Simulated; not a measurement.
A geometry optimisation of CH6GeOSn with BLYP-D3(BJ)/def2-SVP

The starting geometry of this gas-phase singlet was optimised with GFN2-xTB.

```xyz
10

C    -2.2152   -0.9774    0.4752
Ge   -2.2712   -1.5340   -1.4722
O    -0.9983   -0.2329   -1.9739
Sn    1.0801   -1.3674   -1.2574
H    -3.1431   -1.2254    0.9913
H    -1.4044   -1.4929    0.9917
H    -2.0477    0.0951    0.5609
H    -0.9038   -0.1221   -2.9197
H     1.3547   -1.6882   -3.0133
H    -0.0192   -2.8814   -1.2470
```

Where would you expect an optimisation with BLYP-D3(BJ)/def2-SVP to take it?

A new bond forms, giving a structure with H10 bridging Sn4 and Ge2, given below by its coordinates. Contacts that close: Ge2–H10 (2.63 → 1.81 Å).

The energy falls by 0.52 eV over 24 steps:

```csv
step,E − E(last) (eV)
1,0.521
4,0.078
6,0.039
9,0.030
11,0.024
14,0.011
16,0.004
19,0.001
21,0.000
24,0.000
```

Final geometry (Å):

```xyz
10

C    -2.1184   -1.1099    0.5112
Ge   -1.8954   -1.9355   -1.3376
O    -1.0350   -0.2399   -2.0697
Sn    1.0386   -0.9024   -1.4204
H    -3.1125   -0.6185    0.5570
H    -2.0900   -1.9008    1.2896
H    -1.3454   -0.3501    0.7444
H    -1.0803   -0.2825   -3.0470
H     1.2621   -1.6414   -3.0708
H    -0.1916   -2.4457   -1.0211
```

Frequencies at the end are all real (lowest 95 cm⁻¹). Atoms past krypton carry core potentials, without spin–orbit terms. Run with an electronic-structure code, 55 s on 2 threads of Arm Neoverse V1 (shared host).
